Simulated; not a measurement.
Consider the redistribution: `CS[SiH](O)F` + `C[O][Mg][SH]` → `CO[SiH](F)SC` + `[OH][Mg][SH]`.

Computed with an electronic-structure code on PBE0-D4/def2-TZVP structures; ΔE is electronic, products minus reactants. CBS: MP2 limit from def2 TZ/QZ plus the TZ coupled-cluster correction, frozen cores. Functionals use def2-TZVPP. B3LYP here is the variant with VWN-RPA as its local correlation; programs differ in this. For Mg outer-core shells are correlated without core-valence functions, which leaves a few kJ/mol of doubt a bond. Each species was taken in one conformer, which may not be the lowest.

`CS[SiH](O)F`:

Cartesian coordinates in Å:
```
C 1.699 -0.167 -0.637
S 0.060 -0.932 -0.842
Si -1.002 0.093 0.667
O -2.593 -0.166 0.465
F -0.635 1.645 0.559
H 2.340 -0.604 -1.400
H 2.116 -0.391 0.344
H 1.644 0.910 -0.785
H -0.667 -0.308 2.045
H -2.961 -0.080 -0.416
```

`C[O][Mg][SH]`:

```xyz
8

C    -1.416   -0.722    0.805
O    -0.372   -0.053    0.207
Mg    0.958    0.801   -0.554
S     2.679    1.934   -1.539
H    -1.895   -1.429    0.112
H    -1.082   -1.300    1.678
H    -2.196   -0.031    1.153
H     3.325    0.799   -1.861
```

`CO[SiH](F)SC`:

Z-matrix (Å, degrees):
```
C
O 1 1.414
H 1 1.093 2 110.4
H 1 1.094 2 111.6 3 121.3
H 1 1.090 2 108.0 3 -119.0
Si 2 1.617 1 127.4 3 -79.3
S 6 2.113 2 109.4 1 -54.4
F 6 1.600 2 111.6 1 64.8
H 6 1.474 2 107.4 1 -179.1
C 7 1.820 6 99.1 2 168.7
H 10 1.089 7 106.5 6 179.6
H 10 1.088 7 110.8 6 -61.6
H 10 1.090 7 111.2 6 61.3
```

`[OH][Mg][SH]`:

```xyz
5

O    -0.929    0.426    1.502
Mg    0.130   -0.098    0.202
S     1.485   -0.845   -1.478
H    -1.344    0.901    2.208
H     0.659   -0.385   -2.434
```

```json
{"level": "PBE-D4", "ΔE (kcal/mol)": "-0.2", "difference from CCSD(T)/CBS": "0.5"}
{"level": "B3LYP-D4", "ΔE (kcal/mol)": "-0.9", "difference from CCSD(T)/CBS": "-0.2"}
{"level": "B2PLYP", "ΔE (kcal/mol)": "-0.2", "difference from CCSD(T)/CBS": "0.5"}
{"level": "r2SCAN", "ΔE (kcal/mol)": "0.0", "difference from CCSD(T)/CBS": "0.7"}
{"level": "HF/def2-TZVPP", "ΔE (kcal/mol)": "0.1", "difference from CCSD(T)/CBS": "0.8"}
{"level": "MP2/def2-TZVPP", "ΔE (kcal/mol)": "-0.9", "difference from CCSD(T)/CBS": "-0.2"}
{"level": "SCS-MP2/def2-TZVPP", "ΔE (kcal/mol)": "-0.7", "difference from CCSD(T)/CBS": "0.0"}
{"level": "SCS-MP2/def2-QZVPP", "ΔE (kcal/mol)": "-0.7", "difference from CCSD(T)/CBS": "0.0"}
{"level": "MP2/CBS(def2)", "ΔE (kcal/mol)": "-1.0", "difference from CCSD(T)/CBS": "-0.3"}
{"level": "CCSD/CBS(def2)", "ΔE (kcal/mol)": "-0.6", "difference from CCSD(T)/CBS": "0.1"}
{"level": "CCSD(T)/CBS", "ΔE (kcal/mol)": "-0.7", "difference from CCSD(T)/CBS": "0"}
```

Largest T1 diagnostic among the species: 0.011.

The D4 term adds −1.1 kcal/mol with B3LYP and −0.7 kcal/mol with PBE0; it sums over pairs of atoms, weighted by their polarisabilities, and B3LYP, whose exchange is more repulsive, gets the larger term.

CCSD(T)/CBS has its own doubt, a few kJ/mol and more with outer-core shells, so smaller differences from it don't rank the levels.

Wall-clock times of runs on species here (5 to 13 atoms): PBE-D4/def2-TZVPP single point (4 runs), 1.1 to 3.8 s each on 2 to 4 threads, plus one NVIDIA H100 GPU for one of the runs; PBE0-D4/def2-TZVPP single point (4 runs), 1 to 3.3 s each on 2 to 4 threads, plus one NVIDIA H100 GPU for one of the runs; B3LYP-D4/def2-TZVPP single point (4 runs), 1.4 to 4.6 s each on 2 to 4 threads, plus one NVIDIA H100 GPU for one of the runs; CCSD(T)/def2-TZVPP single point (4 runs), 11 s to 2.3 min each on 2 to 4 threads, plus one NVIDIA H100 GPU for one of the runs; PBE0-D4/def2-TZVP relaxation (4 runs), 14 to 39 s each on 2 to 4 threads, plus one NVIDIA H100 GPU for one of the runs; PBE0-D4/def2-TZVP vibrational analysis (2 runs), 24 to 52 s each on 2 threads. They ran on AMD EPYC 7R13 or Arm Neoverse V1 (where recorded). Some hosts and some GPUs were shared with other jobs. The program was a development build.
